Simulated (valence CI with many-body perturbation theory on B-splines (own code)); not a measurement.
E1 transitions of Pa78+

Computed by relativistic CI+MBPT: three valence electrons over a frozen Dirac-Fock core [Ne], a basis of 11 s, 11 p, 9 d, 7 f, 5 g, 2 h, 1 i functions for each j, with the one-electron correlation potential Σ1 (screened to all orders), the two-electron term Σ2, the three-electron term Σ3, Breit, model QED; selected single and double excitations, second order for the rest (own B-spline code, finite nucleus).

No measured spectrum was set against this ion. As an estimate, large intervals hold to a few tenths of a per cent, small ones and those within an open d or f shell to about a per cent.

Lines 151 to 200 of 262 in falling wavelength, among levels below 3119.4 eV, chosen from the strongest by gf and those to the six lowest levels. Wavelengths and rates use the calculated energies. Electric multipoles are in the length gauge, E1 and E2 with the static RPA response of the core. Weak lines are less certain than strong ones. Lines between different terms over intervals too small for the method are left out, as are lines whose strength nearly cancels. The highest levels of a list are the least certain.

Levels are named by their leading jj configuration (3d3/2^4 stands for four electrons in 3d with j = 3/2), which in mixed levels can hold well under half, so a name can repeat and another be missing. Letters in brackets count levels of one name in rising energy.

```csv
λ vac (Å),Upper,Lower,A (s⁻¹),S (a.u.)
9.785,(3p1/2 3p3/2 3d5/2) J=7/2 [b],(3s 3p1/2 3d5/2) J=5/2 [a],3.10e+12,1.15e-02
9.779,(3s 3p3/2^2) J=3/2,(3s^2 3p3/2) J=3/2,2.82e+13,5.20e-02
9.752,(3s 3d3/2^2) J=5/2,(3s 3p1/2 3d3/2) J=3/2 [b],2.36e+13,6.48e-02
9.742,(3p1/2 3p3/2 3d5/2) J=5/2 [b],(3s 3p1/2 3d5/2) J=5/2 [a],5.26e+12,1.44e-02
9.738,(3s 3d3/2 3d5/2) J=5/2 [a],(3s 3p1/2 3d5/2) J=7/2,1.89e+12,5.16e-03
9.737,(3s 3p3/2 3d3/2) J=3/2 [a],(3s 3p1/2 3p3/2) J=5/2,8.68e+11,1.58e-03
9.723,(3p1/2 3p3/2 3d3/2) J=5/2 [b],(3s 3p1/2 3d3/2) J=5/2,4.51e+12,1.23e-02
9.715,(3p1/2 3p3/2^2) J=3/2,(3s 3p1/2 3p3/2) J=3/2 [a],6.02e+12,1.09e-02
9.698,(3s 3d3/2 3d5/2) J=7/2 [a],(3s 3p1/2 3d5/2) J=7/2,1.08e+13,3.90e-02
9.694,(3p1/2 3p3/2 3d3/2) J=3/2 [b],(3p1/2^2 3p3/2) J=3/2,6.31e+12,1.13e-02
9.676,(3p1/2 3p3/2 3d3/2) J=5/2 [b],(3p1/2^2 3p3/2) J=3/2,5.89e+12,1.58e-02
9.672,(3s 3p3/2 3d3/2) J=7/2,(3s 3p1/2 3p3/2) J=5/2,1.04e+13,3.72e-02
9.669,(3s 3p3/2 3d3/2) J=3/2 [b],(3s 3p1/2 3p3/2) J=1/2,9.49e+12,1.69e-02
9.653,(3s 3p3/2 3d3/2) J=5/2 [a],(3s 3p1/2 3p3/2) J=5/2,1.43e+13,3.81e-02
9.636,(3p1/2 3p3/2 3d3/2) J=1/2 [b],(3p1/2^2 3p3/2) J=3/2,8.72e+12,7.70e-03
9.618,(3s 3d3/2 3d5/2) J=5/2 [b],(3s 3p1/2 3d5/2) J=3/2,7.06e+12,1.86e-02
9.603,(3s 3p1/2 3d3/2) J=1/2,(3s 3p1/2^2) J=1/2,1.45e+13,1.27e-02
9.601,(3p1/2 3p3/2 3d5/2) J=3/2 [b],(3s 3p1/2 3d5/2) J=5/2 [a],2.90e+12,5.07e-03
9.588,(3s 3d3/2 3d5/2) J=7/2 [b],(3s 3p1/2 3d5/2) J=5/2 [b],1.33e+13,4.64e-02
9.586,(3s 3d3/2 3d5/2) J=5/2 [b],(3s 3p1/2 3d5/2) J=5/2 [b],1.06e+13,2.76e-02
9.585,(3s 3d3/2 3d5/2) J=5/2 [a],(3s 3p1/2 3d5/2) J=5/2 [a],8.75e+12,2.28e-02
9.579,(3p1/2 3d3/2^2) J=1/2,(3p1/2^2 3d3/2) J=3/2,1.12e+13,9.74e-03
9.575,(3p1/2 3d3/2^2) J=3/2,(3p1/2^2 3d3/2) J=3/2,2.18e+13,3.77e-02
9.573,(3s 3p3/2 3d3/2) J=1/2 [a],(3s 3p1/2 3p3/2) J=3/2 [a],8.90e+12,7.71e-03
9.571,(3s 3d3/2^2) J=1/2,(3s 3p1/2 3d3/2) J=3/2 [b],1.87e+13,1.62e-02
9.556,(3s 3d3/2 3d5/2) J=9/2,(3s 3p1/2 3d5/2) J=7/2,1.75e+13,7.56e-02
9.553,(3s 3p3/2 3d3/2) J=3/2 [a],(3s 3p1/2 3p3/2) J=3/2 [a],1.63e+13,2.80e-02
9.550,(3s 3d3/2 3d5/2) J=3/2 [b],(3s 3p1/2 3d5/2) J=3/2,1.31e+13,2.26e-02
9.545,(3s 3d3/2 3d5/2) J=7/2 [a],(3s 3p1/2 3d5/2) J=5/2 [a],3.77e+12,1.29e-02
9.542,(3s 3p3/2 3d3/2) J=3/2 [b],(3s 3p1/2 3p3/2) J=3/2 [b],1.48e+13,2.53e-02
9.534,(3p1/2 3p3/2 3d3/2) J=3/2 [b],(3s 3p1/2 3d3/2) J=3/2 [a],1.26e+13,2.16e-02
9.518,(3s 3d3/2 3d5/2) J=3/2 [a],(3s 3p1/2 3d5/2) J=5/2 [a],9.97e+12,1.70e-02
9.518,(3s 3d3/2 3d5/2) J=3/2 [b],(3s 3p1/2 3d5/2) J=5/2 [b],6.78e+12,1.15e-02
9.517,(3s 3p3/2 3d3/2) J=1/2 [b],(3s 3p1/2 3p3/2) J=3/2 [a],1.97e+12,1.67e-03
9.495,(3s 3p1/2 3d3/2) J=3/2 [b],(3s 3p1/2^2) J=1/2,2.54e+13,4.29e-02
9.493,(3s 3d3/2 3d5/2) J=7/2 [b],(3s 3p1/2 3d5/2) J=7/2,1.44e+12,4.85e-03
9.491,(3s 3p3/2 3d3/2) J=1/2 [c],(3s 3p1/2 3p3/2) J=1/2,1.67e+13,1.41e-02
9.490,(3s 3d3/2 3d5/2) J=5/2 [b],(3s 3p1/2 3d5/2) J=7/2,1.21e+12,3.07e-03
9.478,(3s^2 3d3/2) J=3/2,(3s^2 3p1/2) J=1/2,2.64e+13,4.43e-02
9.472,(3s 3p3/2 3d3/2) J=5/2 [a],(3s 3p1/2 3p3/2) J=3/2 [a],3.32e+12,8.36e-03
9.468,(3s 3d3/2^2) J=3/2,(3p1/2^2 3p3/2) J=3/2,1.20e+13,2.01e-02
9.466,(3s 3d3/2 3d5/2) J=1/2,(3s 3p1/2 3d5/2) J=3/2,2.20e+13,1.84e-02
9.464,(3s 3d3/2^2) J=1/2,(3s 3p1/2 3d3/2) J=1/2,1.59e+13,1.33e-02
9.441,(3s 3p3/2 3d3/2) J=5/2 [b],(3s 3p1/2 3p3/2) J=3/2 [b],3.15e+12,7.86e-03
9.379,(3s 3p3/2 3d3/2) J=3/2 [b],(3s 3p1/2 3p3/2) J=5/2,1.62e+08,2.64e-07
9.375,(3s 3d3/2^2) J=5/2,(3s 3p1/2 3d3/2) J=5/2,1.09e+13,2.65e-02
9.369,(3s 3p3/2 3d3/2) J=1/2 [c],(3s 3p1/2 3p3/2) J=3/2 [b],1.38e+11,1.12e-04
9.344,(3s 3d3/2 3d5/2) J=5/2 [b],(3s 3p1/2 3d5/2) J=5/2 [a],1.54e+12,3.72e-03
9.315,(3s 3d3/2^2) J=3/2,(3s 3p1/2 3d3/2) J=3/2 [a],2.80e+12,4.47e-03
9.281,(3s 3p3/2 3d3/2) J=5/2 [b],(3s 3p1/2 3p3/2) J=5/2,3.00e+12,7.11e-03
```

The run behind this took 2.7 min (wall time) on one thread of AMD EPYC 7R43 (Zen 3). The host was shared with other jobs, which can slow a run.
